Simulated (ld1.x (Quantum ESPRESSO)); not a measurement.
# Th (Z = 90): PAW pseudisation with PBE, scalar-relativistic reference atom.

- Element: thorium
- Generator: ld1.x (Quantum ESPRESSO) 7.5
- Type: PAW
- Functional: PBE
- Relativity: scalar-relativistic
- Frozen core: [Xe] 4f14
- Valence charge: 22
- Reference configuration: 5d10 5f0 6s2 6p6 6d3 7s1 7p0
- Partial waves: 6s (bound): rcut 2.15, rcutus 2.70 bohr; 7s (bound): rcut 2.15, rcutus 2.70 bohr; 6p (bound): rcut 2.45, rcutus 3.20 bohr; 7p (bound, empty): rcut 2.45, rcutus 3.20 bohr; 5d (bound): rcut 1.20, rcutus 1.60 bohr; 6d (bound): rcut 1.20, rcutus 1.60 bohr; 5f (bound, empty): rcut 1.55, rcutus 2.00 bohr; 5f channel at 2.1 Ry: rcut 1.55, rcutus 2.00 bohr
- Local potential: all-electron potential smoothed inside 2.20 bohr (lloc = -2)
- Core correction: Bessel-smoothed model core inside 1.55 bohr
- Augmentation charge: PSQ, inside the norm-conserving radii

Question: Is a potential produced?

Answer: No. ld1.x (Quantum ESPRESSO) 7.5 stopped with "new_paw_hamiltonian: negative rho": the spherical valence density built from the smooth waves and the augmentation charge turned negative at some radius.

The calculation behind this lasted 0.19 s of wall time on one thread (processor not recorded).
